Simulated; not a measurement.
Reaction (substitution at a C–C bond): `C=CC(F)(F)F` + `BNCO` → `BNCOC=C` + `FC(F)F`

Isolated molecules relaxed with PBE0-D4/def2-TZVP; ΔE leaves out vibrations. CCSD(T)/CBS is the MP2 limit (def2-TZVPP, def2-QZVPP) plus CCSD(T) − MP2 in def2-TZVPP, frozen cores. This one scheme is used for every species. DFT in def2-TZVPP. B3LYP here is the variant with VWN-RPA as its local correlation; programs differ in this. Each species was taken in one conformer, which may not be the lowest.

(1) Is it downhill or uphill in electronic energy at CCSD(T)/CBS, and by how much? (Estimate.)

(2) What do these levels give: B3LYP-D4, ωB97M-V, B2PLYP, PBE, PBE0, B3LYP, HF/def2-TZVPP, MP2/def2-TZVPP, CCSD/def2-TZVPP, HF/def2-QZVPP, MP2/def2-QZVPP, MP2/CBS(def2)? (Estimate.)

Largest T1 diagnostic among the species: 0.013.

Results:

(1) The program gave: Uphill: ΔE = +35.4 kJ/mol.

(2) The calculation gave: B3LYP-D4 26.1, ωB97M-V 33.5, B2PLYP 28.5, PBE 25.9, PBE0 29.0, B3LYP 27.5, HF/def2-TZVPP 30.6, MP2/def2-TZVPP 30.3, CCSD/def2-TZVPP 33.7, HF/def2-QZVPP 30.2, MP2/def2-QZVPP 31.8, MP2/CBS(def2) 33.1 kJ/mol.

From PBE to PBE0 (25 % exact exchange), in def2-TZVPP and without D4, ΔE moves by +3.1 kJ/mol.

Wall times of runs on species here (5 to 14 atoms): PBE0-D4/def2-TZVPP single point (4 runs), 0.65 to 2.9 s each; CCSD(T)/def2-TZVPP single point (4 runs), 4.3 s to 7.6 min each. They ran on 2 to 4 threads of various Arm Neoverse and Intel Xeon processors. The hosts were shared with other jobs. The program was a development build.
